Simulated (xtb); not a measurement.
xtb input (GFN2-xTB):

```bash
xtb mol.xyz --gfn 2 --sp --chrg 1 --uhf 0
```
mol.xyz:
```
4

C     -1.04111583     0.00436008    -0.00589786
Cl     0.55265444    -0.00231446     0.00313075
H     -1.57008623     0.95646317    -0.03558607
H     -1.57834429    -0.94327789     0.01775039
```

End of the output:

```
         :::::::::::::::::::::::::::::::::::::::::::::::::::::
         ::                     SUMMARY                     ::
         :::::::::::::::::::::::::::::::::::::::::::::::::::::
         :: total energy              -7.137488484050 Eh    ::
         :: gradient norm              0.025780940323 Eh/a0 ::
         :: HOMO-LUMO gap              1.985237235329 eV    ::
         ::.................................................::
         :: SCC energy                -7.187041336612 Eh    ::
         :: -> isotropic ES            0.141759078115 Eh    ::
         :: -> anisotropic ES         -0.016663748869 Eh    ::
         :: -> anisotropic XC          0.002797241344 Eh    ::
         :: -> dispersion             -0.000777223350 Eh    ::
         :: repulsion energy           0.049552852563 Eh    ::
         :: add. restraining           0.000000000000 Eh    ::
         :: total charge               1.000000000000 e     ::
         :::::::::::::::::::::::::::::::::::::::::::::::::::::

           -------------------------------------------------
          |                Property Printout                |
           -------------------------------------------------

    * Orbital Energies and Occupations

         #    Occupation            Energy/Eh            Energy/eV
      -------------------------------------------------------------
         1        2.0000           -1.3296242             -36.1809
         2        2.0000           -0.9057140             -24.6457
         3        2.0000           -0.8236269             -22.4120
         4        2.0000           -0.8111954             -22.0738
         5        2.0000           -0.7926693             -21.5696
         6        2.0000           -0.7126280             -19.3916 (HOMO)
         7                         -0.6396719             -17.4064 (LUMO)
         8                         -0.3954441             -10.7606
         9                         -0.2907590              -7.9120
        10                         -0.2865223              -7.7967
        11                         -0.2862130              -7.7883
        12                         -0.2705098              -7.3609
        13                         -0.1404140              -3.8209
        14                          0.0132539               0.3607
        15                          0.0566139               1.5405
Note: The following floating-point exceptions are signalling: IEEE_DENORMAL
normal termination of xtb
      -------------------------------------------------------------
                  HL-Gap            0.0729561 Eh            1.9852 eV
             Fermi-level           -0.6761500 Eh          -18.3990 eV

     #   Z          covCN         q      C6AA      α(0)
     1   6 C        2.743     0.079    26.224     8.385
     2  17 Cl       0.894     0.432    87.155    14.282
     3   1 H        0.925     0.245     0.898     1.482
     4   1 H        0.925     0.245     0.898     1.482

 Mol. C6AA /au·bohr⁶  :        267.242118
 Mol. C8AA /au·bohr⁸  :       8913.179892
 Mol. α(0) /au        :         25.630963

Wiberg/Mayer (AO) data.
largest (>0.10) Wiberg bond orders for each atom

 ---------------------------------------------------------------------------
     #   Z sym  total        # sym  WBO       # sym  WBO       # sym  WBO
 ---------------------------------------------------------------------------
     1   6 C    3.692 --     2 Cl   1.852     3 H    0.920     4 H    0.920
     2  17 Cl   1.886 --     1 C    1.852
     3   1 H    0.940 --     1 C    0.920
     4   1 H    0.940 --     1 C    0.920
 ---------------------------------------------------------------------------

Topologies differ in total number of bonds
Writing topology from bond orders to xtbtopo.mol

molecular dipole:
                 x           y           z       tot (Debye)
 q only:       -1.160       0.005      -0.007
   full:       -0.653       0.003      -0.004       1.661
molecular quadrupole (traceless):
                xx          xy          yy          xz          yz          zz
 q only:        4.318      -0.022      -0.977       0.043      -0.067      -3.340
  q+dip:        4.450      -0.019      -0.275       0.048      -0.110      -4.175
   full:        4.222      -0.024      -1.496       0.039      -0.035      -2.726

           -------------------------------------------------
          | TOTAL ENERGY               -7.137488484050 Eh   |
          | GRADIENT NORM               0.025780940323 Eh/α |
          | HOMO-LUMO GAP               1.985237235329 eV   |
           -------------------------------------------------

------------------------------------------------------------------------
------------------------------------------------------------------------
 total:
 SCF:
```
